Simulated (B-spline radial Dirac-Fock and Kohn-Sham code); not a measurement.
Calculated with an atomic code on a B-spline grid, using Dirac-Fock energy differences between relaxed states, corrected for Breit and QED terms. Correlation and solid-state effects are left out.

**Question.** Identify the element and charge state from the binding energies below (tabulated ground configuration; the least bound level is included).

```
level  binding energy (eV)
   2s              25378.3
2p1/2              24550.8
2p3/2              20554.7
3p1/2               8219.0
3d5/2               6504.4
   4s               3983.8
   4d               3219.9
```

**Answer.** Np⁵⁴⁺: Z = 93 with 39 electrons, [Kr] 4d3.

**Question.** Identify the element and charge state from the binding energies below (tabulated ground configuration; the least bound level is included).

| level | binding energy (eV) |
| --- | --- |
| K | 138562.4 |
| L3 | 20556.2 |
| M1 | 7165.0 |
| N2 | 1868.2 |
| N4 | 1207.3 |
| O4 | 308.5 |
| P3 | 150.7 |

**Answer.** Es⁹⁺: Z = 99 with 90 electrons, [Rn] 5f4. The hydrogen-like estimate √(E/Ry) = 100.9 for the K level lies 1.9 above Z (screening lowers it, relativity raises it); the outermost level, at 150.7 eV, points to the charge.

**Question.** An atom or ion in its tabulated ground configuration has these computed binding energies (the last is its least bound level). Which is it?

```tsv
level	binding energy (eV)
K	174289.0
L3	26247.0
M1	10536.8
N3	2988.5
N6	2054.3
O1	1762.0
O4,5	1275.5
```

**Answer.** Hs³⁷⁺: Z = 108 with 71 electrons, [Xe] 4f14 5d3. The hydrogen-like estimate √(E/Ry) = 113.2 for the K level lies 5.2 above Z (screening lowers it, relativity raises it); the outermost level, at 1275.5 eV, points to the charge.

**Question.** An atom or ion in its tabulated ground configuration has these computed binding energies (the last is its least bound level). Which is it?

```
level  binding energy (eV)
    K              27845.6
   L1               5132.1
   L2               4842.8
   M1               1723.5
   M2               1607.3
   M3               1566.3
 M4,5               1393.7
```

**Answer.** Cd²⁶⁺: Z = 48 with 22 electrons, [Ar] 3d4. The hydrogen-like estimate √(E/Ry) = 45.2 for the K level lies 2.8 below Z (screening lowers it, relativity raises it); the outermost level, at 1393.7 eV, points to the charge.
